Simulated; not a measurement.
Results of a calculation; reference values are marked as such.
Lv, 116 electrons, occupied as [Rn] 5f14 6d10 7s2 7p4 (a chosen configuration; the ground configuration is not known). Level of theory: scalar-relativistic Kohn-Sham, LDA (Slater exchange, Perdew-Zunger correlation), spin-unpolarised, spherical densities, finite nucleus; Fermi nuclear charge, rms radius 6.12 fm (estimated from 0.836 A^(1/3) + 0.57 fm) (a radial shooting solver on a logarithmic mesh with Libxc functionals).

Local quantities along the radius. ELF = 1/(1 + alpha^2) is the electron localisation function; alpha = (tau - tau_W)/tau_unif compares the Pauli kinetic energy density with that of the uniform gas. tau is taken from the large components.

```
   r/bohr * ELF (the largest magnitude, 1, reaches the edge; | marks zero)
0.0005084 |                                                      *
0.0007001 |                                                      *
0.0009642 |                                                      *
 0.001328 |                                                      *
 0.001814 |                                                      *
 0.002498 |                                                      *
  0.00344 |                                                     *
 0.004738 |                                                    *
 0.006524 |                                             *
 0.008985 |                            *
  0.01237 |                 *
  0.01704 |                         *
  0.02328 |                                      *
  0.03206 |                                       *
  0.04415 |                       *
   0.0608 |                     *
  0.08372 |                                     *
   0.1153 |                           *
   0.1588 |                     *
   0.2187 |                                     *
   0.2987 |                     *
   0.4114 |                         *
   0.5665 |                                 *
   0.7802 |                       *
    1.074 |                             *
     1.48 |                           *
    2.038 |                       *
    2.806 |                         *
    3.834 |                        *
    5.279 |           *
     7.27 |*
    10.01 *
```

On this mesh the ELF has minima near r = 0.012, 0.052, 0.14, 0.35, 0.78 bohr, which separate the shells, and maxima near 0.027 (0.76), 0.084 (0.68), 0.22 (0.70), 0.48 (0.64), 1.3 (0.56), 3.3 (0.48).

Time and hardware: the run behind this took 2.9 s of wall time on one thread (processor not recorded).
